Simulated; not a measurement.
The same path of AlF2H2N + H2 (8 atoms, charge 0, multiplicity 1) was run 3 times with different band settings. Lost on the way: H7–H8. Made: Al1–H7, N2–H8.

Method: RKS B3LYP-D4/def2-SVP.

Relaxed end points:

```xyz
8
Properties=species:S:1:pos:R:3
Al -0.012 -0.015 0.401
N 0.029 -0.368 2.123
H -0.785 -0.635 2.667
H 0.871 -0.438 2.685
F 1.390 0.238 -0.452
F -1.433 -0.127 -0.448
H -0.210 2.315 0.307
H -0.266 2.153 1.052
```

```xyz
8
Properties=species:S:1:pos:R:3
Al -0.064 0.568 0.003
N -0.050 0.307 2.031
H -0.813 -0.328 2.281
H 0.832 -0.142 2.293
F 1.442 -0.125 -0.291
F -1.381 -0.433 -0.311
H -0.232 2.117 -0.256
H -0.150 1.160 2.586
```

Common settings: movable images 7; climbing image yes; spring 5.0 eV/Å²; optimiser quadratic models (default); iteration limit 60; end points relaxed.

| run | start path | force threshold |
| --- | --- | --- |
| 1 | through a guess of the saddle point | 0.05 eV/Å |
| 2 | through a guess of the saddle point | 0.5 eV/Å |
| 3 | straight line | 0.05 eV/Å |

Question: What does each run give, and how far can it be trusted?

Answer: Run 1: converged after 10 iterations, highest image 0.673 eV above the first end. A vibrational analysis at the climbing image gives one clearly imaginary mode, 1175i cm⁻¹: a first-order saddle point.
Run 2: converged after 9 iterations, highest image 0.673 eV above the first end. The threshold of 0.5 eV/Å is loose, so the images may lie well off the minimum-energy path. Another band between the same ends (7 images) ends at a top of the same energy, where a vibrational analysis finds 1 clearly imaginary mode.
Run 3: converged after 12 iterations, highest image 0.673 eV above the first end. Another band between the same ends (7 images) ends at a top of the same energy, where a vibrational analysis finds 1 clearly imaginary mode.
The orbitals stay closed-shell, which can raise the energy where a bond breaks towards radicals; this wasn't checked here.

Wall times: B3LYP-D4/def2-SVP relaxation (2 runs, 8 atoms), 26 to 29 s each; B3LYP-D4/def2-SVP vibrational analysis, 86 s; B3LYP-D4/def2-SVP path search (3 runs, 8 atoms), 3 to 3.9 min each. They ran on one thread of Arm Neoverse V1. Launch command: `dft run input.yaml --threads 1 --pin off --max-ram 2048MiB --backend cpu --events-out ev --progress --plain --runs-dir out`. The times give a sense of scale, and aren't a controlled comparison. The hosts were shared with other jobs. The program was a development build.
